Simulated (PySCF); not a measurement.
**MCd cations for M along the halogens**

MP2 with double-zeta basis sets in PySCF, for the lowest determinant that a PBE0 search found; no spin–orbit coupling. De refers to high-spin ground-configuration atoms (the charge goes to the atom of lower measured ionisation energy or higher electron affinity, which is not always the lowest computed limit).

```csv
M,basis,"reference, frozen orbitals",charged atom,state (unpaired electrons),Re (Å),ωe (cm⁻¹),De (eV)
F,cc-pVDZ-PP/cc-pVDZ,"RHF, 1",Cd+,singlet (closed shell),1.897,649,2.12
I,def2-SVP,"RHF, 4",Cd+,singlet (closed shell),2.560,229,1.70
At,def2-SVP,"RHF, 4",Cd+,singlet (closed shell),2.652,194,n/a
```

The shortest bond is that of CdF⁺ (1.897 Å), the longest that of CdAt⁺ (2.652 Å).

The rows differ in basis set, which adds steps of its own.

Down a group the atoms grow and get heavier, so bonds lengthen and wavenumbers fall; this series shows no clear exception.

Correlated steps freeze the inner cores (1 to 4 orbitals); shallow outer-core shells are correlated. Correlated levels converge slowly with the basis: in double zeta they bind strong bonds too weakly, by up to about 1 eV, and carry superposition errors of some tenths. These are scalar-relativistic numbers at best; spin–orbit coupling would shift them, the dissociation energy most. For an ion De counts to the pair picked by the measured ionisation energies or electron affinities, which need not be the lowest pair at this level. Where the molecule has an RHF reference, its open-shell atoms are computed with UHF.
